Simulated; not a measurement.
Gas-phase electronic energies from the program, PBE0-D4/def2-TZVP geometries. CCSD(T)/CBS adds triple-zeta CCSD(T) − MP2 to the extrapolated MP2 energy (def2 sets, frozen cores). DFT in def2-TZVPP. B3LYP here is the variant with VWN-RPA as its local correlation; programs differ in this. Elements past krypton have def2 core potentials. For Te outer-core shells are correlated without core-valence functions, which leaves a few kJ/mol of doubt a bond. Scalar relativity is left out up to krypton. Each species was taken in one conformer, which may not be the lowest.

`C[Te][SiH2]O` + `[CH3][ZnH]` → `[CH3][Zn][Te]C` + silanol  (formal exchange of groups at a Te–Si bond)

```json
{"species": "`C[Te][SiH2]O`", "B3LYP-D4 energy (Eh)": "-674.70814"}
{"species": "`[CH3][ZnH]`", "B3LYP-D4 energy (Eh)": "-1819.96611"}
{"species": "`[CH3][Zn][Te]C`", "B3LYP-D4 energy (Eh)": "-2127.46497"}
{"species": "`O[SiH3]`", "B3LYP-D4 energy (Eh)": "-367.23038"}
```

(1) Work out ΔE.

Largest T1 diagnostic among the species: 0.014.

Answers

(1) ΔE = (-2127.46497) + (-367.23038) − (-674.70814) − (-1819.96611) = -0.02110 Eh = -0.57 eV. CCSD(T)/CBS gives -0.64 eV.

In def2-TZVPP, CCSD(T) changes the Hartree–Fock value by +0.24 eV (the triples alone add +0.03 eV) and MP2 changes it by +0.23 eV. From PBE to PBE0 (25 % exact exchange), in def2-TZVPP and without D4, ΔE moves by −0.05 eV. The D4 term adds +0.07 eV with B3LYP and +0.04 eV with PBE0; it sums over pairs of atoms, weighted by their polarisabilities, and B3LYP, whose exchange is more repulsive, gets the larger term.

Wall-clock times of runs on species here (6 to 10 atoms): PBE0-D4/def2-TZVPP single point (4 runs), 1 to 4.7 s each; B3LYP-D4/def2-TZVPP single point (4 runs), 1.2 to 7.5 s each; PBE0-D4/def2-TZVP relaxation (4 runs), 3.7 s to 1.8 min each; CCSD(T)/def2-TZVPP single point (2 runs), 5.5 s to 5 min each. They ran on 2 to 4 threads of various Arm Neoverse and Intel Xeon processors (where recorded). Some hosts were shared with other jobs. The program was a development build.
